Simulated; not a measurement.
Input (RI-MP2/aug-cc-pVQZ):
A basis named .json is the Basis Set Exchange file of that set.

Input:
```yaml
crystal:
  periodic: [false, false, false]
  atoms:
    - {symbol: N, position_ang: [0.12844904, 1.02940642, -0.63494246]}
    - {symbol: H, position_ang: [-0.20449131, 0.91429197, -1.58578061]}
    - {symbol: H, position_ang: [-0.39642999, 1.78628645, -0.21088064]}
    - {symbol: H, position_ang: [1.10152442, 1.31131656, -0.67789342]}
    - {symbol: F, position_ang: [-0.15013623, -1.20321022, 0.74214542]}
    - {symbol: H, position_ang: [-0.04852034, -0.38884796, 0.23984315]}
basis:
  gaussian:
    orbitals: aug-cc-pVQZ
    fitting: {mean_field: def2-universal-jkfit, correlation: aug-cc-pVQZ-RIFIT.json}
magnetization: {spin_polarized: false}
correlation: {method: mp2, electrons: outside_noble_gas}
```

End of the output:

```
integrals: 0.32 GiB planned
226 factors; integrals over basis functions are off by at most 2.7e0 eV
mean field: 0.79 GiB planned
mean field evaluation 1: about -4250.8997 eV, gradient 3.7e1 eV
mean field evaluation 2: about -4252.6895 eV, gradient 2.2e1 eV
mean field evaluation 4: about -4253.3233 eV, gradient 7.1e-1 eV
mean field evaluation 8: about -4253.3249 eV, gradient 2.7e-6 eV
mean field -4253.32491911 eV, -156.3068077702 hartree, gradient 2.7e-6 eV, S^2 0.000000; 0 other end points of the search recorded, 0 dependent functions left out
2 core orbitals not correlated
656 factors; their error is unknown
reference -4253.32491911 eV, -156.3068077702 hartree; 8, 8 occupied and 334, 334 virtual orbitals, 656 factors
second order -15.26404963 eV of doubles, -0.00000000 eV of singles
Total energy: -4268.58896874 eV, -156.8677512478 hartree
```
